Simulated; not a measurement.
CH3Si, doublet, at a GFN2-xTB geometry.

The input:
Input:
```yaml
crystal:
  periodic: [false, false, false]
  atoms:
    - {symbol: C, position_ang: [-1.04543292, 0.37757985, 0.25929890]}
    - {symbol: Si, position_ang: [0.55139882, -0.27850553, -0.14254284]}
    - {symbol: H, position_ang: [-1.91624580, -0.26241715, 0.25632445]}
    - {symbol: H, position_ang: [-1.27689446, 1.39328815, -0.03892833]}
    - {symbol: H, position_ang: [1.74615437, 0.50272732, 0.22241033]}
basis:
  gaussian:
    orbitals: 6-31G*
hamiltonian:
  xc: b3lyp5
magnetization: {spin_polarized: true, initial_magnetization: 1}
accuracy: high
```

**Question.** What does this run give for the total energy, number of basis functions, <S^2>?

**Answer.** 
```
Property                         Result
-------------------------  ------------
total energy               -329.2025 Eh
number of basis functions            40
<S^2>                             0.771
```
